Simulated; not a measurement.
Species: Gd4+. Configuration: [Xe] 4f6.

Calculated with a radial shooting solver on a logarithmic mesh with Libxc functionals: scalar-relativistic Kohn-Sham, SCAN, spin-polarised, spherical densities, finite nucleus; open shells are filled with parallel spins first (spin-orbit coupling, left out, can overturn this in heavy ions); meta-GGA in the generalised Kohn-Sham scheme; Fermi nuclear charge, rms radius 5.1569 fm.

Energy parts (Ry):
| part | energy |
|---|---|
| total | -22538.7594 |
| kinetic | 24200.8329 |
| electron-nucleus | -54774.9690 |
| Hartree | 8532.4691 |
| exchange-correlation | -497.0924 |

Orbitals (lengths in bohr, moments of r in powers of bohr; <r^-3> diverges for s and p1/2):
orbital  occ.  eigenvalue (Ry)      <r^4>  <r^-3>      <r>
1s up       1        -3690.741  1.142e-06       -  0.02191
1s down     1        -3690.741  1.142e-06       -  0.02191
2s up       1        -613.8624  0.0001815       -  0.09323
2s down     1        -613.8546  0.0001815       -  0.09323
2p up       3        -546.3404  0.0001358   11430  0.08237
2p down     3        -546.3349  0.0001358   11430  0.08237
3s up       1        -139.5808   0.007006       -   0.2441
3s down     1        -139.3609   0.006972       -   0.2438
3p up       3        -118.5131   0.007373    2399   0.2429
3p down     3        -118.2867   0.007331    2407   0.2426
3d up       5        -90.69994   0.005923   322.3   0.2215
3d down     5        -90.51593   0.005874   323.4   0.2211
4s up       1        -31.32226     0.1704       -   0.5516
4s down     1        -30.81801     0.1715       -   0.5521
4p up       3        -24.32478     0.2221   536.4   0.5831
4p down     3        -23.81968     0.2244   533.8   0.5839
4d up       5        -14.62601     0.3444   61.05   0.6318
4d down     5        -14.11118     0.3538   60.55   0.6342
4f up       6         -4.11112      1.389   8.866   0.7915
5s up       1         -6.85114      4.944       -    1.286
5s down     1         -6.67391      5.360       -    1.311
5p up       3         -5.03851      8.415   84.67    1.459
5p down     3         -4.89983      9.054   79.68    1.486

The highest occupied level is 4f up at -55.935 eV. Summed over all electrons, <r^2> = 31.93 bohr^2, which gives a Langevin (diamagnetic) susceptibility term of -25.3 x 10^-6 cm^3/mol. The electron density at the nucleus is 6.58e+05 e/bohr^3 (large components only). The spin density at the nucleus is 3.41 e/bohr^3 (1s 0.03, 2s -1.48, 3s -21.52, 4s 7.25, 5s 19.12). Spin moment in Bohr magnetons: 6.

Empty levels of this run are not shown, since the potential may be unsettled where no density lies.

Run time: the calculation behind this took 0.47 s (wall time) on one thread (processor not recorded).
